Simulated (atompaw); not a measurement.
**Building the PAW (atompaw) potential for lead (PBE, scalar-relativistic).**

- Element: lead (Pb)
- Generator: atompaw 4.2.0.5
- Type: PAW
- Functional: PBE
- Relativity: scalar-relativistic
- Frozen core: [Xe] 4f14
- Valence charge: 14
- Reference configuration: 5d10 6s2 6p1 (charge +1)
- Partial waves: 6s (bound): rc 2.80 bohr; 6s channel at -0.95 Ry: rc 2.80 bohr; 6p (bound): rc 2.80 bohr; 6p channel at -0.05 Ry: rc 2.80 bohr; 5d (bound): rc 2.80 bohr; 5d channel at -1 Ry: rc 1.24 bohr
- Local potential: ultrasoft scheme with l = 3 at 0 Ry, radius 2.74 bohr
- Core correction: smooth core density matched at 2.60 bohr
- Augmentation charge: besselshape compensation charge, radius 2.34 bohr; PAW radius 2.80 bohr; waves and projectors: custom rrkj gramschmidtortho

All-electron outer shells of the reference configuration (PBE, scalar-relativistic, ld1.x):

```csv
shell,level (eV),outermost node (bohr),outermost maximum (bohr)
5p,-93.54,0.49,0.88
5d,-28.85,0.52,1.07
6s,-19.23,1.01,1.95
6p,-9.86,1.18,2.50
```

Task: Does the generator finish with these settings?

Result: Yes, a potential is produced.

Task: Estimate the cutoffs (Ry, on a coarse ladder) from which the occupation-weighted sum of valence levels, in a spherical-Bessel basis at the reference potential, stays within 10 and 1 mRy of its value at 400 Ry.

Result: 15 Ry and 21 Ry.

Task: What does a ghost test show?

Result: No extra level below or beside the all-electron valence levels (s, p, d, f tested).

Task: Is the overlap operator S = 1 + Σ q|β⟩⟨β| positive definite (Bessel basis up to 400 Ry)?

Result: Barely: its lowest eigenvalue is 0.004 (d channel).

Task: Which valence shell sets the plane-wave cutoff?

Result: 5d: its level needs 15 Ry to come within 1 mRy, against 6 Ry for 6s.

Timing: the atompaw run behind this needed 8.6 s of wall time on one thread (processor not recorded).
